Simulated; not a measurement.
Consider the germylene formation by 1,1-elimination: `C[CH2][GeH2][NH2]` → `C[CH2][GeH]` + NH₃.

Calculated with an electronic-structure code (gas phase, PBE0-D4/def2-TZVP geometries, no zero-point term in ΔE). CCSD(T)/CBS adds triple-zeta CCSD(T) − MP2 to the extrapolated MP2 energy (def2 sets, frozen cores). This one scheme is used for every species. DFT in def2-TZVPP. For Ge outer-core shells are correlated without core-valence functions, which leaves a few kJ/mol of doubt a bond. Scalar relativity is left out up to krypton. One conformer a species, not always the lowest.

CCSD(T)/CBS gives +164.5 kJ/mol.

**Question.** Another level gave +163.0 kJ/mol. Which?
A. r2SCAN0/def2-TZVPP
B. PBE0/def2-TZVPP
C. PBE0-D4/def2-TZVPP
D. LDA (SPW92)/def2-TZVPP

**Answer.** B. PBE0 163.0, PBE0-D4 168.8, LDA (SPW92) 191.5, r2SCAN0 177.3 kJ/mol.

Largest T1 diagnostic among the species: 0.011.

In def2-TZVPP, CCSD(T) changes the Hartree–Fock value by +22.2 kJ/mol (the triples alone add +3.3 kJ/mol) and MP2 changes it by +36.3 kJ/mol. Leaving LDA and LC-ωPBE aside and taking each functional with its dispersion term where it has one, the values, not all of them listed here, spread over 48.8 kJ/mol, from BLYP-D4 to PBE-QIDH. LDA lies +41.6 kJ/mol from PBE without D4. The D4 term adds +10.3 kJ/mol with B3LYP and +5.8 kJ/mol with PBE0; it sums over pairs of atoms, weighted by their polarisabilities, and B3LYP, whose exchange is more repulsive, gets the larger term.

CCSD(T)/CBS has its own doubt, a few kJ/mol and more with outer-core shells, so smaller differences from it don't rank the levels.

B3LYP here is the variant with VWN-RPA as its local correlation; programs differ in this.

Wall times of runs on species here (4 to 13 atoms): BLYP-D4/def2-TZVPP single point (3 runs), 0.46 to 2.7 s each; LC-wPBE/def2-TZVPP single point (3 runs), 0.75 to 3.4 s each; PBE0-D4/def2-TZVP relaxation (3 runs), 2.4 to 30 s each; PBE0-D4/def2-TZVP vibrational analysis (3 runs), 7.5 s to 3.6 min each. They ran on 2 to 4 threads of various AMD EPYC and Arm Neoverse processors. The hosts were shared with other jobs. The program was a development build.
